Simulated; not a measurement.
Total energies of CH₇AlFGaSi₂ (`C[Si]1([SiH2]F)[AlH][GaH]1`).

```xyz
13

C     0.075    1.752   -1.605
Si    0.226    0.749   -0.007
Si   -0.894   -1.276   -0.151
F    -2.287   -1.577    0.590
Al    1.372   -1.169    1.116
Ga    0.070    0.571    2.319
H    -0.904    2.233   -1.661
H     0.211    1.118   -2.483
H     0.840    2.531   -1.617
H    -1.069   -1.753   -1.547
H     0.041   -2.376    0.430
H     2.515   -2.268    1.042
H    -0.195    1.464    3.575
```

The species carries charge 0 and has multiplicity 1. Correlated methods include outer-core shells of Ga, which these sets cover unevenly. Scalar relativity is left out up to krypton. The structure was optimised at the PBE0-D4/def2-TZVP level. It is one conformer, not always the lowest. Basis def2-TZVPP.

RPA on PBE orbitals: Hartree–Fock energy of these orbitals -2884.41381 Eh, correlation -1.64948 Eh (frozen core).

```
             functional                                       kind  energy without D4 (Eh)  D4 term (kJ/mol)
            LDA (SPW92)                                        LDA             -2881.13653                 –
                 revPBE                                        GGA             -2888.19947             -92.0
                   BLYP                                        GGA             -2888.57634             -80.9
                 r2SCAN                                   meta-GGA             -2888.40685              -9.2
                   PBE0         global hybrid, 25 % exact exchange             -2887.80476             -33.7
                  B3LYP                        global hybrid, 20 %             -2888.66639             -63.5
                r2SCANh                      meta-GGA hybrid, 10 %             -2888.38290             -10.2
                r2SCAN0                      meta-GGA hybrid, 25 %             -2888.34913             -11.4
HSE06 (plane-wave form)                            screened hybrid             -2887.77834             -32.2
                  BHLYP                        global hybrid, 50 %             -2888.45457             -60.0
              CAM-B3LYP                     range-separated hybrid             -2888.62651             -35.5
                LC-ωPBE                long-range corrected hybrid             -2887.95045                 –
                ωB97M-V  range-separated hybrid meta-GGA with VV10             -2888.33307                 –
                 B2PLYP                              double hybrid             -2887.73188                 –
```

Problem. Give the same for PBE, B97M-V, ωB97X-V, PBE-QIDH. (Estimate.)

Solution. The calculation gave: 
| functional | kind | energy without D4 (Eh) | D4 term (kJ/mol) |
| --- | --- | --- | --- |
| PBE | GGA | -2887.68023 | -38.9 |
| B97M-V | meta-GGA with VV10 | -2887.96383 | – |
| ωB97X-V | range-separated hybrid GGA with VV10 | -2888.19599 | – |
| PBE-QIDH | double hybrid | -2887.18664 | – |

B3LYP takes the VWN-RPA correlation (the form of Gaussian; ORCA's B3LYP/G). HSE06 is the plane-wave form, built on full-range PBE exchange. The double hybrids freeze the cores in their second-order part.

LC-ωPBE has ω = 0.4 bohr⁻¹.

Wall-clock times of runs on this molecule (13 atoms): PBE0-D4/def2-TZVPP single point, 2.4 s; B97M-V/def2-TZVPP single point, 3.7 s; LC-wPBE/def2-TZVPP single point, 3.8 s; wB97M-V/def2-TZVPP single point, 8 s; PBE0-D4/def2-TZVP relaxation, 83 s; PBE0-D4/def2-TZVP vibrational analysis, 1.7 min. They ran on one NVIDIA H100 GPU, with 2 threads of AMD EPYC 7R13. The hosts and some GPUs were shared, and the program was a development build.
